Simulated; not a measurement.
Lr XXV, configuration [Xe] 4f14 5d10 5f1.

All-electron calculation, Dirac Kohn-Sham, relativistic LDA (MacDonald-Vosko exchange, VWN5 correlation), spin-unpolarised, spherical densities, finite nucleus; open shells fill j = l - 1/2 first; Fermi nuclear charge, rms radius 5.95 fm (estimated from 0.836 A^(1/3) + 0.57 fm). Program: a radial shooting solver on a logarithmic mesh with Libxc functionals.

Energy parts (eV):
total: -1017652.98
kinetic: 1333131.70
electron-nucleus: -2662690.47
Hartree: 324022.47
exchange-correlation: -12116.67

Orbitals (lengths in bohr, moments of r in powers of bohr):
orbital  occ.  eigenvalue (eV)  <1/r>       <r^4>
1s1/2       2        -152553.8  151.5   1.069e-07
2s1/2       2        -30306.00  39.44  0.00001359
2p1/2       2        -29413.43  39.53   7.437e-06
2p3/2       4        -22706.30  25.92  0.00001742
3s1/2       2        -8367.847  14.14   0.0004815
3p1/2       2        -7948.067  14.08   0.0003973
3p3/2       4        -6354.259  10.45   0.0007348
3d3/2       4        -5698.525  10.36   0.0004498
3d5/2       6        -5397.532  9.719   0.0005314
4s1/2       2        -2693.995  6.085    0.009173
4p1/2       2        -2495.860  5.986    0.009017
4p3/2       4        -2053.739  4.738     0.01542
4d3/2       4        -1742.469  4.576     0.01501
4d5/2       6        -1664.568  4.350     0.01723
4f5/2       6        -1253.754  4.132     0.01497
4f7/2       8        -1231.424  4.047     0.01595
5s1/2       2        -1059.534  2.853      0.1307
5p1/2       2        -973.8147  2.756      0.1440
5p3/2       4        -845.8738  2.299      0.2307
5d3/2       4        -716.4250  2.137      0.2891
5d5/2       6        -695.3794  2.056      0.3236
6s1/2       0        -545.3866  1.527       1.272
5f5/2       1        -538.2911  1.811      0.4808
5f7/2       0        -533.1748  1.785      0.5022
6p1/2       0        -507.9542  1.469       1.464
6p3/2       0        -461.0448  1.293       2.112

The highest occupied level is 5f5/2 at -538.29 eV. The configuration is held as typed, so some empty levels lie below it. The density falls to 0.001 e/bohr^3 at r = 1.61 bohr. The electron density at the nucleus is 1.541e+07 e/bohr^3. For comparison, the ionisation energy in NIST's Atomic Spectra Database is 560 eV (theoretical). In exact Kohn-Sham theory the highest level is minus the ionisation energy, but local and semilocal functionals leave it too shallow, through self-interaction and a potential that decays too fast; potentials with the right tail come closer.

Beside tabulated values, note that spin-unpolarised runs miss the spin-polarisation part of the exchange energy of open shells.

Time and hardware: the run behind this took 0.16 s on one thread (processor not recorded).
